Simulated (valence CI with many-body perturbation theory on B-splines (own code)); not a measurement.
**Sensitivity of CI+MBPT for Ac82+**

Calculated by relativistic CI+MBPT: five valence electrons over a frozen Dirac-Fock core [He], radial functions for each j: 6 s, 6 p, 5 d, 3 f, 1 g, with the one-electron correlation potential Σ1, the two-electron term Σ2, the three-electron term Σ3, Breit, model QED; selected CI, second order for the rest, scaled by the run's own slope (own B-spline code, finite nucleus).

No measured spectrum was set against this ion. As an estimate, large intervals hold to a few tenths of a per cent, small ones and those within an open d or f shell to about a per cent. Among the levels kept, up to 1800 cm⁻¹ of a level comes from second order outside the variational space, and about a tenth of that is noise between levels of different J, which matters for small intervals.

The reference run has the lowest level (2s^2 2p1/2^2 2p3/2) J=3/2 and an ionisation energy of 24757.6 eV. Its largest variational space holds 10000 state functions.

Levels are named by their leading jj configuration (3d3/2^4 stands for four electrons in 3d with j = 3/2), which in mixed levels can hold well under half, so a name can repeat and another be missing. Letters in brackets count levels of one name in rising energy.

Changed runs:
A. natural orbitals for correlation on → off
B. selection threshold (hartree) 2e-08 → 1e-05; scale of Σ1 1 → 0; scale of Σ2 1 → 0; three-electron term on → off
C. Davidson tolerance 2e-05 → 0.0003
D. scale of Σ1 1 → 3 (bad on purpose)

Excitation energies of the reference run in Ry, and shifts in cm⁻¹:

| Level | Reference | A | B | C | D |
| --- | --- | --- | --- | --- | --- |
| (2s^2 2p1/2 2p3/2^2) J=3/2 | 246.11 | -7953 | -2660 | 0 | +6315 |
| (2s^2 2p1/2 2p3/2^2) J=5/2 | 247.71 | -6733 | -2695 | 0 | +6311 |
| (2s^2 2p1/2 2p3/2^2) J=1/2 | 253.10 | -5185 | -2762 | 0 | +6333 |
| (2s 2p1/2^2 2p3/2^2) J=5/2 | 280.76 | -4255 | +5413 | 0 | -1381 |
| (2s 2p1/2^2 2p3/2^2) J=1/2 | 290.99 | +678 | +6453 | 0 | -1356 |
| (2s 2p1/2^2 2p3/2^2) J=3/2 | 291.08 | +631 | +8641 | 0 | -1372 |
| (2s^2 2p3/2^3) J=3/2 | 500.06 | -11028 | -5489 | 0 | +12610 |
| (2s 2p1/2 2p3/2^3) J=3/2 [a] | 529.76 | -9982 | +1414 | 0 | +4949 |
| (2s 2p1/2 2p3/2^3) J=5/2 | 532.97 | -8210 | +2298 | 0 | +4935 |
| (2s 2p1/2 2p3/2^3) J=1/2 | 539.84 | -5971 | +4850 | 0 | +4948 |
| (2s 2p1/2 2p3/2^3) J=3/2 [b] | 540.18 | -4913 | +4419 | 0 | +4946 |
| (2p1/2^2 2p3/2^3) J=3/2 | 578.40 | +2444 | +13558 | 0 | -2650 |
| Ionisation energy (eV) | 24757.6 | -1.8 | -0.19 | 0 | +0.6 |

No effect on these energies: C.

Cost: 5 timed runs behind this needed 8.2 to 11 s of wall time each (median 10 s), on one thread of Arm Neoverse V1. The hosts were shared, so the times are rough.
